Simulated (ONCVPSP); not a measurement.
## Logarithmic derivatives: gold, ONCV

* Element: gold (Au)
* Generator: ONCVPSP 4.0.1
* Type: optimised norm-conserving Vanderbilt (ONCV)
* Functional: PW91
* Relativity: scalar-relativistic
* Frozen core: [Kr] 4d10
* Valence charge: 33
* Reference configuration: 4f14 5s2 5p6 5d8 (charge +3)
* Partial waves: 5s: rc 1.40 bohr, ncon 4, nbas 8, qcut 8.6 1/bohr, 1 projector; 5p: rc 1.80 bohr, ncon 5, nbas 9, qcut 8.4 1/bohr, 1 projector; 5d: rc 1.30 bohr, ncon 3, nbas 7, qcut 8.2 1/bohr, 3 projectors, debl 0.4 Ha; 4f: rc 0.90 bohr, ncon 3, nbas 8, qcut 21.7 1/bohr, 2 projectors, debl 3.5 Ha
* Local potential: polynomial inside 0.85 bohr (lpopt 5, dvloc0 4 Ha)
* Core correction: Teter function fitted to the true core (icmod 2), fcfact 0.55

In the d channel the program set the typed energies aside and used -1.496, 0.250, 0.650 Ha. In the f channel the program set the typed energies aside and used -4.332, 0.250 Ha.

The phase is arctan(r·R′/R) of the radial function R(r), unwrapped; energies in Ha, scanned from -7 to 5 Ha. A pole is an energy at which the radial function vanishes at the test radius. The pseudo phase is shifted by a multiple of π to meet the all-electron one at the reference energy, and phase errors are pseudo minus all-electron; the curves can meet again beyond the range given. Levels narrower than the energy grid can be missing from the lists of poles.

For each channel, where are the poles, and over which energies does the pseudopotential scatter like the atom?

```
channel  radius (bohr)  reference energy (Ha)  poles, all-electron  poles, pseudo  unbroken range about the reference energy with phases within 0.05 rad  phase error 1 Ha above the reference energy (rad)
      s           1.42                  -5.32                -4.51          -4.51                                                             below -0.2                                             +0.001
      p           1.83                  -3.52          -3.24, 4.38    -3.25, 0.22                                                             below -1.8                                             -0.010
      d           1.32                  -1.50                 2.26           2.26                                                        the whole range                                             +0.000
      f           0.91                  -4.33                -3.39          -3.39                                                        the whole range                                             +0.000
```

Note: ghosts flagged at negative energy: s at -234.2 eV; GHOST(+) flags only above 600 eV. A true bound ghost makes a file unfit for plane-wave use.

Phases in the p channel:

```tsv
E (Ha)	all-electron	pseudo
-6.96	1.350	1.350
-6.32	1.326	1.325
-5.68	1.289	1.288
-5.04	1.225	1.223
-4.40	1.047	1.043
-3.76	-0.724	-0.730
-3.12	-1.624	-1.626
-2.48	-1.782	-1.793
-1.84	-1.907	-1.946
-1.20	-2.092	-2.287
-0.56	-2.510	-3.772
0.08	-3.465	-4.629
0.72	-4.146	-5.004
1.36	-4.404	-5.999
2.00	-4.526	-7.274
2.64	-4.599	-7.568
3.28	-4.649	-7.683
3.92	-4.688	-7.748
4.56	-4.722	-7.793
```

The ONCVPSP run behind this took 4.7 s (wall time) on one thread (processor not recorded).
